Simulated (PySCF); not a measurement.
# How methods differ on the ionisation energy of Cf⁵⁶⁺

Cf⁵⁶⁺ [Kr] 4d6 (5D) → Cf⁵⁷⁺ [Kr] 4d5 (6S), as a difference of total energies. Computed with PySCF 2.14 in an even-tempered Gaussian basis (17 s from 8.3 bohr⁻², ratio 2.5; 11 p from 11 bohr⁻², ratio 2.5; 8 d from 11 bohr⁻², ratio 2.5; 4 f from 48 bohr⁻², ratio 2.7; 3 g from 72 bohr⁻², ratio 2.7), with the non-relativistic Hamiltonian (point nucleus). Correlated levels: outer shells: [Ar] 3d10 frozen; virtual orbitals above 40 to 60 times the deepest correlated orbital energy dropped. The calculations carry no spin-orbit coupling.

| method | ionisation energy (eV) |
| --- | --- |
| UHF | 3503.8 |
| LDA | 3508.1 |
| PBE | 3508.1 |
| PBE0 | 3507.6 |
| r2SCAN | 3506.7 |
| B3LYP | 3507.8 |
| PW91 | 3508.6 |
| MP2 (outer shells) | 3503.9 |
| SCS-MP2 (outer shells) | 3504.1 |

Spin-orbit coupling is strong in these open shells (close to jj coupling). The scalar numbers leave it out and a first-order estimate fails, so it can dominate the gap to the real levels.

All relativistic terms are absent from these numbers, so their closeness to the reference says little about the methods.

For comparison: 3503 ± 5 eV (theoretical estimate listed by NIST; NIST Atomic Spectra Database, ionization energies).
